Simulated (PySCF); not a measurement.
Input for PySCF:
```python
from pyscf import gto, scf, cc

mol = gto.M(
    atom='''
C    -1.39687184    0.83554816   -0.41512115
C    -0.64617244   -0.47232902   -0.36364883
S     1.03921045   -0.29895051    0.37330792
H    -1.56034075    1.25061175    0.57694656
H    -0.88922469    1.57243792   -1.03357573
H    -2.37373727    0.65209273   -0.85884729
H    -1.15365990   -1.21533529    0.25229539
H    -0.48347414   -0.89395523   -1.35599440
H     1.41579051    0.79650901   -0.32877442
H     0.67554476    0.44153247    1.44764304
''',
    basis='6-31g',
    charge=1,
    verbose=5,
)

mf = scf.RHF(mol)
mf.kernel()

mycc = cc.CCSD(mf)
mycc.direct = True
mycc.kernel()
et = mycc.ccsd_t()
print('E(CCSD(T)) = %.10f' % (mycc.e_tot + et))
mf.analyze()
```

**Question.** Give the T1 diagnostic at the level CCSD(T)/6-31G run with PySCF.

**Answer.** 0.006

**Question.** Predict the SCF-reference HOMO energy from CCSD(T)/6-31G.

**Answer.** -18.61 eV

**Question.** What MP2 correlation energy does CCSD(T)/6-31G give?

**Answer.** -0.2487 Eh

**Question.** Predict the SCF-reference HOMO-LUMO gap from CCSD(T)/6-31G.

**Answer.** 16.70 eV

**Question.** Roughly what does it cost on one core?

**Answer.** very roughly 12 core-seconds.
